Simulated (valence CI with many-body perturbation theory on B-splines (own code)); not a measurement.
## Energy levels of Ds⁹⁷⁺

Computed by configuration interaction combined with many-body perturbation theory (CI+MBPT): three valence electrons over a frozen Dirac-Fock core [Ne], radial functions for each j: 11 s, 11 p, 10 d, 8 f, 5 g, 2 h, with the one-electron correlation potential Σ1 (screened to all orders), the two-electron term Σ2, the three-electron term Σ3, Breit, model QED; selected single and double excitations, second order for the rest, scaled by the run's own slope (own B-spline code, finite nucleus).

No measured spectrum was set against this ion. As an estimate, large intervals hold to a few tenths of a per cent, small ones and those within an open d or f shell to about a per cent.

Levels 91 to 135 of 174, with energies above the lowest level, (3s^2 3p1/2) J=1/2. "Leading %" is the weight of the configuration and term that name the level; weights of strongly mixed levels are sums over their largest components and can fall short. In the jj column 3d3/2^4 stands for four electrons in 3d with j = 3/2. Lifetimes count E1, E2, E3, M1 and M2 decay at the calculated energies, and are blank where another channel may lead or the interval is too uncertain; long ones can be off by a factor of two.

```csv
No.,Configuration,Term,J,E (Ry),Leading %,Leading jj,g,Lifetime
91,3s3p4s,⁴P°,1/2,652.05,84,3s 3p1/2 4s (99 %),2.329,2.10 fs
92,3p³,²P°,3/2,652.21,50,3p3/2^3 (100 %),1.296,2.88 fs
93,3s3p4s,⁴P°,3/2,653.86,57,3s 3p1/2 4s (100 %),1.519,1.94 fs
94,3s3p4s,²P°,1/2,655.56,95,3s 3p1/2 4s (100 %),0.701,2.18 fs
95,3s3p4p,⁴D,1/2,661.53,71,3s 3p1/2 4p1/2 (100 %),0.273,3.19 fs
96,3s3p4p,⁴D,3/2,663.35,38,3s 3p1/2 4p1/2 (100 %),1.074,2.00 fs
97,3s3p4p,⁴P,1/2,665.71,43,3s 3p1/2 4p1/2 (100 %),1.879,2.90 fs
98,3p²3d,²D,3/2,675.85,30,3p3/2^2 3d3/2 (100 %),1.148,3.11 fs
99,3p²3d,²F,5/2,676.73,29,3p3/2^2 3d3/2 (100 %),1.115,3.17 fs
100,3p²3d,²F,7/2,676.76,40,3p3/2^2 3d3/2 (100 %),1.072,3.23 fs
101,3p²3d,⁴P,1/2,676.89,53,3p3/2^2 3d3/2 (100 %),1.786,3.10 fs
102,3p²3d,²D,3/2,679.43,71,3p3/2^2 3d3/2 (100 %),0.809,3.20 fs
103,3p²4s,⁴P,1/2,679.49,45,3p1/2^2 4s (99 %),1.975,2.30 fs
104,3p²4p,²P°,1/2,688.47,48,3p1/2^2 4p1/2 (99 %),0.639,1.47 fs
105,3p3d²,⁴F°,3/2,701.38,29,3p3/2 3d3/2^2 (100 %),0.883,3.40 fs
106,3p3d²,²G°,7/2,702.14,35,3p3/2 3d3/2^2 (100 %),1.000,3.54 fs
107,3p3d²,⁴F°,5/2,702.19,31,3p3/2 3d3/2^2 (100 %),0.959,3.47 fs
108,3p3d²,⁴D°,1/2,702.33,69,3p3/2 3d3/2^2 (100 %),0.223,3.39 fs
109,3p3d²,²P°,3/2,705.65,40,3p3/2 3d3/2^2 (100 %),1.297,3.42 fs
110,3p²3d,²F,7/2,711.43,50,3p3/2^2 3d5/2 (100 %),1.222,4.38 fs
111,3p²3d,⁴F,9/2,711.47,66,3p3/2^2 3d5/2 (100 %),1.226,4.44 fs
112,3p²3d,²P,1/2,713.05,64,3p3/2^2 3d5/2 (100 %),1.042,4.25 fs
113,3p²3d,²D,5/2,715.27,73,3p3/2^2 3d5/2 (100 %),1.181,4.36 fs
114,3p²3d,²P,3/2,716.21,46,3p3/2^2 3d5/2 (100 %),1.186,4.24 fs
115,3p²3d,²D,5/2,716.66,51,3p3/2^2 3d5/2 (100 %),1.187,4.29 fs
116,3s²4p,²P°,3/2,723.30,99,3s^2 4p3/2 (99 %),1.316,10.3 fs
117,3d³,²D,3/2,729.04,44,3d3/2^3 (100 %),0.750,3.73 fs
118,3s²4d,²D,3/2,733.49,99,3s^2 4d3/2 (99 %),0.782,2.02 fs
119,3p3d²,⁴G°,9/2,736.31,61,3p3/2 3d3/2 3d5/2 (100 %),1.143,5.08 fs
120,3p3d²,⁴F°,7/2,737.06,33,3p3/2 3d3/2 3d5/2 (100 %),1.183,4.94 fs
121,3p3d²,²H°,11/2,738.35,76,3p3/2 3d3/2 3d5/2 (100 %),1.103,5.32 fs
122,3p3d²,²F°,5/2,738.64,32,3p3/2 3d3/2 3d5/2 (100 %),1.182,4.89 fs
123,3p3d²,⁴D°,3/2,738.70,45,3p3/2 3d3/2 3d5/2 (100 %),1.054,4.83 fs
124,3p3d²,⁴D°,5/2,738.77,50,3p3/2 3d3/2 3d5/2 (100 %),1.267,4.90 fs
125,3p3d²,²S°,1/2,738.77,41,3p3/2 3d3/2 3d5/2 (100 %),1.556,4.79 fs
126,3p3d²,²G°,7/2,739.28,42,3p3/2 3d3/2 3d5/2 (100 %),1.064,5.04 fs
127,3p3d²,²G°,7/2,740.73,38,3p3/2 3d3/2 3d5/2 (100 %),1.094,4.94 fs
128,3p3d²,²D°,5/2,740.83,46,3p3/2 3d3/2 3d5/2 (100 %),1.156,4.86 fs
129,3p3d²,²G°,9/2,741.23,70,3p3/2 3d3/2 3d5/2 (100 %),1.058,5.08 fs
130,3p3d²,²P°,3/2,741.39,33,3p3/2 3d3/2 3d5/2 (100 %),1.315,4.77 fs
131,3p3d²,²D°,3/2,742.55,55,3p3/2 3d3/2 3d5/2 (100 %),1.040,4.87 fs
132,3p3d²,²F°,5/2,743.11,72,3p3/2 3d3/2 3d5/2 (100 %),0.921,4.88 fs
133,3s3p4p,⁴P,3/2,743.16,33,3s 3p1/2 4p3/2 (100 %),1.413,8.23 fs
134,3p3d²,²P°,1/2,743.64,73,3p3/2 3d3/2 3d5/2 (100 %),0.655,4.85 fs
135,3s3p4p,²D,5/2,744.80,44,3s 3p1/2 4p3/2 (94 %),1.298,7.70 fs
```

Where two levels of one J and parity lie close, their mixing, g and order are uncertain.

Cost: a run of the calculation behind this took 82 s (wall time) on one thread of Arm Neoverse V1. The host was shared with other jobs, which can slow a run.
